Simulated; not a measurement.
Calculated with an electronic-structure code (gas phase, PBE0-D4/def2-TZVP geometries, no zero-point term in ΔE). CCSD(T)/CBS adds triple-zeta CCSD(T) − MP2 to the extrapolated MP2 energy (def2 sets, frozen cores). Functionals use def2-TZVPP. For Ge, Se outer-core shells are correlated without core-valence functions, which leaves a few kJ/mol of doubt a bond. Scalar relativity is left out up to krypton. Each species was taken in one conformer, which may not be the lowest.

Consider the cleavage of the Ge–Ge bond: `[F][GeH2][GeH3]` + `C[SeH]` → `C[Se][GeH2][F]` + GeH₄.

```
         level  ΔE (eV)
        B97M-V    -0.44
       PBE0-D4    -0.39
           PBE    -0.35
MP2/def2-TZVPP    -0.46
```

Problem. What does CCSD(T)/CBS give? (Estimate.)

Solution. The program gave: -0.42 eV. The listed levels differ from it by -0.02, 0.03, 0.07, -0.04 eV.

Largest T1 diagnostic among the species: 0.012.

Leaving LDA and LC-ωPBE aside and taking each functional with its dispersion term where it has one, the values, not all of them listed here, spread over 0.06 eV, from B97M-V to PBE-D4. The D4 term adds −0.04 eV with B3LYP and −0.02 eV with PBE0; it sums over pairs of atoms, weighted by their polarisabilities, and B3LYP, whose exchange is more repulsive, gets the larger term.

B3LYP here is the variant with VWN-RPA as its local correlation; programs differ in this.

CCSD(T)/CBS has its own doubt, a few kJ/mol and more with outer-core shells, so smaller differences from it don't rank the levels.

Wall times of runs on species here (5 to 9 atoms): PBE-D4/def2-TZVPP single point (4 runs), 0.8 to 1.9 s each; PBE0-D4/def2-TZVPP single point (4 runs), 0.7 to 2.9 s each; PBE0-D4/def2-TZVP relaxation (4 runs), 2.5 to 24 s each; PBE0-D4/def2-TZVP vibrational analysis (4 runs), 17 to 93 s each. They ran on 2 to 4 threads of Arm Neoverse V2 or Intel Xeon Platinum 8581C (where recorded). Some hosts were shared, so the times are rough. The program was a development build.
